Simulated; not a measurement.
[Ni(MeOH)6]2+ (C₆H₂₄NiO₆²⁺) was relaxed with PBE-D4 (def2-SVP) in these states: charge +2 triplet, charge +3 quartet. The geometries follow in no particular order.

A:

```xyz
37

Ni    0.1117   -0.1810    0.2445
O    -1.7072    0.1244   -0.7043
C    -2.3611    1.4187   -0.7735
H    -2.3925   -0.5636   -0.5977
H    -3.1761    1.3825   -1.5221
H    -1.6007    2.1467   -1.1055
H    -2.7639    1.7202    0.2140
O     1.9503   -0.7561    1.0729
C     3.2502   -0.5069    0.4800
H     2.0250   -0.6692    2.0442
H     3.5778    0.5423    0.6381
H     3.1587   -0.7186   -0.6008
H     4.0042   -1.1917    0.9162
O    -0.2056    1.3570    1.6027
C     0.1498    2.7608    1.5571
H    -0.2771    1.0659    2.5326
H    -0.5991    3.3605    2.1112
H     0.1365    3.0622    0.4952
H     1.1585    2.9359    1.9846
O     0.4940   -1.8082   -0.9843
C    -0.3453   -2.4873   -1.9496
H     1.1504   -2.4331   -0.6187
H     0.2818   -2.9627   -2.7294
H    -0.9818   -1.7183   -2.4220
H    -0.9814   -3.2560   -1.4635
O     0.9274    1.1621   -1.1077
C     0.9176    0.9450   -2.5434
H     1.7697    1.5933   -0.8648
H     1.1821    1.8868   -3.0621
H    -0.1127    0.6600   -2.8189
H     1.6203    0.1389   -2.8336
O    -0.6818   -1.3396    1.7996
C    -2.0766   -1.3643    2.1954
H    -0.3090   -2.2379    1.9017
H    -2.6823   -2.0039    1.5199
H    -2.4414   -0.3219    2.1594
H    -2.1707   -1.7427    3.2324
```

B:

```tsv
atom	x (Å)	y (Å)	z (Å)
Ni1	0.1803	-0.1034	0.1982
O2	-1.1280	-1.0348	-1.0700
C3	-2.2389	-0.5558	-1.8842
H4	-1.1816	-2.0139	-0.9990
H5	-2.2092	-1.0628	-2.8735
H6	-2.1199	0.5339	-2.0051
H7	-3.2067	-0.7945	-1.3913
O8	1.7070	0.5449	1.4364
C9	2.0175	1.8801	1.9330
H10	1.9076	-0.1280	2.1266
H11	1.2556	2.2209	2.6664
H12	2.0561	2.5608	1.0637
H13	3.0122	1.8572	2.4253
O14	-1.1901	0.4896	1.5809
C15	-2.5788	0.9217	1.4583
H16	-0.9529	0.4079	2.5313
H17	-3.2607	0.0783	1.7057
H18	-2.7389	1.2469	0.4151
H19	-2.7662	1.7614	2.1598
O20	1.7786	-0.6657	-0.9801
C21	1.9413	-1.1641	-2.3352
H22	2.6429	-0.3703	-0.6108
H23	2.2881	-0.3499	-3.0105
H24	0.9617	-1.5458	-2.6715
H25	2.7035	-1.9741	-2.3401
O26	-0.0823	1.7116	-0.7115
C27	0.4266	2.2011	-1.9890
H28	-0.3067	2.4745	-0.1344
H29	-0.2052	3.0473	-2.3295
H30	0.3672	1.3727	-2.7169
H31	1.4767	2.5493	-1.8785
O32	0.5314	-1.8884	1.2270
C33	-0.4095	-2.7822	1.9110
H34	1.2333	-2.4335	0.8072
H35	-0.8898	-3.4838	1.1991
H36	-1.1683	-2.1516	2.4057
H37	0.1461	-3.3577	2.6803
```

Task: Judge from the bond lengths which geometry belongs to which state (an estimate).

Result: A is the charge +2 triplet (Ni1–O14 2.076 Å, Ni1–O2 2.074 Å, Ni1–O8 2.097 Å); B is the charge +3 quartet (Ni1–O14 2.035 Å, Ni1–O2 2.046 Å, Ni1–O8 2.070 Å).

Of two timed runs behind this (PBE-D4/def2-SVP relaxation; inputs of 37 atoms), the shorter took 32 s of wall time and the longer 83 s, on one NVIDIA H100 GPU, with 2 threads of AMD EPYC 7R13. Launch command: `dft run in.yaml --threads 2 --pin off --events-out ev --progress --plain --max-ram 31744MiB --backend cuda --devices 0, --max-vram 18GiB`. The hosts and some GPUs were shared, and the program was a development build.
